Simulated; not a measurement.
Reaction (hydrogenolysis of a Ge–N bond): `[NH2][GeH]1[CH2][S]1` + H₂ → `[CH2]1[S][GeH2]1` + NH₃

Program: an electronic-structure code. Geometries: PBE0-D4/def2-TZVP. ΔE: electronic, gas phase. CBS: MP2 limit from def2 TZ/QZ plus the TZ coupled-cluster correction, frozen cores. This one scheme is used for every species. Functionals use def2-TZVPP. B3LYP here is the variant with VWN-RPA as its local correlation; programs differ in this. For Ge outer-core shells are correlated without core-valence functions, which leaves a few kJ/mol of doubt a bond. Scalar relativity is left out up to krypton. One conformer a species, not always the lowest.

```
         level  ΔE (kJ/mol)
       PBE0-D4        -16.2
      B3LYP-D4        -13.3
MP2/def2-QZVPP         -6.3
 MP2/CBS(def2)         -6.4
```

(1) What does CCSD(T)/CBS give? (An estimate is asked.)

Largest T1 diagnostic among the species: 0.012.

Answers

(1) The calculation gave: -12.8 kJ/mol. The listed levels differ from it by -3.4, -0.5, 6.5, 6.4 kJ/mol.

In def2-TZVPP, CCSD(T) changes the Hartree–Fock value by +13.3 kJ/mol (the triples alone add +4.0 kJ/mol) and MP2 changes it by +19.7 kJ/mol. The D4 term adds +7.7 kJ/mol with B3LYP and +4.3 kJ/mol with PBE0; it sums over pairs of atoms, weighted by their polarisabilities, and B3LYP, whose exchange is more repulsive, gets the larger term.

CCSD(T)/CBS has its own doubt, a few kJ/mol and more with outer-core shells, so smaller differences from it don't rank the levels.

Wall-clock times of runs on species here (2 to 9 atoms): PBE0-D4/def2-TZVPP single point (4 runs), 0.05 to 3.3 s each; CCSD(T)/def2-TZVPP single point (4 runs), 0.1 s to 2.2 min each. They ran on 2 to 4 threads of various AMD EPYC and Arm Neoverse processors (where recorded). Some hosts were shared, so the times are rough. The program was a development build.
